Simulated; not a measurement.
Reactions of `COC1=C(F)C1`.

Program: an electronic-structure code. Geometries: PBE0-D4/def2-TZVP. ΔE: electronic, gas phase. CBS: MP2 limit from def2 TZ/QZ plus the TZ coupled-cluster correction, frozen cores. This one scheme is used for every species, atoms too. DFT in def2-TZVPP. B3LYP here is the variant with VWN-RPA as its local correlation; programs differ in this. Open shells (•) are unrestricted, without spin–orbit coupling. Spin–orbit coupling would lower the free atoms: a little for C, F, O. Bonds to Br are less sure, by a few kJ/mol each and by 10 to 20 or more in all where they break to atoms, as the def2 sets lack core-valence functions. Scalar relativity is left out up to krypton. One conformer a species, not always the lowest.

```json
{"reaction": "`COC1=C(F)C1` + `N[SiH2]N` → `CN[SiH2]N` + `OC1=C(F)C1`", "PBE0-D4 (kcal/mol)": "-1.3", "B3LYP-D4 (kcal/mol)": "-0.1", "CCSD(T)/CBS(def2) (kcal/mol)": "-0.5"}
{"reaction": "`COC1=C(F)C1` → `C#COC(C)F`", "PBE0-D4 (kcal/mol)": "-21.6", "B3LYP-D4 (kcal/mol)": "-26.5", "CCSD(T)/CBS(def2) (kcal/mol)": "-28.4"}
{"reaction": "`COC1=C(F)C1` → 4 C• + F• + 5 H• + O•", "PBE0-D4 (kcal/mol)": "1083.5", "B3LYP-D4 (kcal/mol)": "1068.6", "CCSD(T)/CBS(def2) (kcal/mol)": "1065.6"}
{"reaction": "`COC1=C(F)C1` + HBr → `FC1=C(Br)C1` + CH₃OH", "PBE0-D4 (kcal/mol)": "-0.8", "B3LYP-D4 (kcal/mol)": "-0.7", "CCSD(T)/CBS(def2) (kcal/mol)": "-2.1"}
{"reaction": "`COC1=C(F)C1` + H₂ → `COC1=CC1` + H–F", "PBE0-D4 (kcal/mol)": "-30.8", "B3LYP-D4 (kcal/mol)": "-30.1", "CCSD(T)/CBS(def2) (kcal/mol)": "-33.9"}
{"reaction": "`COC1=C(F)C1` → `[CH2]` (triplet) + `OC1=C(F)C1`", "PBE0-D4 (kcal/mol)": "92.8", "B3LYP-D4 (kcal/mol)": "93.2", "CCSD(T)/CBS(def2) (kcal/mol)": "93.5"}
{"reaction": "`COC1=C(F)C1` + `C1=CN1` → `CN1C=C1` + `OC1=C(F)C1`", "PBE0-D4 (kcal/mol)": "-6.3", "B3LYP-D4 (kcal/mol)": "-5.1", "CCSD(T)/CBS(def2) (kcal/mol)": "-6.0"}
{"reaction": "`COC1=C(F)C1` + NH₃ → `NC1=C(F)C1` + CH₃OH", "PBE0-D4 (kcal/mol)": "-5.2", "B3LYP-D4 (kcal/mol)": "-4.5", "CCSD(T)/CBS(def2) (kcal/mol)": "-4.2"}
```

Largest T1 diagnostic: 0.012, for `C#COC(C)F`.

Wall-clock times of runs on species here (2 to 12 atoms): PBE0-D4/def2-TZVPP single point (16 runs), 0.05 to 2.9 s each on 2 to 4 threads; B3LYP-D4/def2-TZVPP single point (16 runs), 0.1 to 4 s each on 2 to 4 threads; PBE0-D4/def2-TZVP relaxation (16 runs), 0.15 to 26 s each on 2 to 4 threads; PBE0-D4/def2-TZVP vibrational analysis (12 runs), 0.15 s to 1.9 min each on 2 to 4 threads; CCSD(T)/def2-TZVPP single point (16 runs), 0.1 s to 3.2 min each on 2 to 4 threads, plus one NVIDIA H100 GPU for one of the runs. They ran on various AMD EPYC, Arm Neoverse and Intel Xeon processors (where recorded). Some hosts and some GPUs were shared with other jobs. The program was a development build.
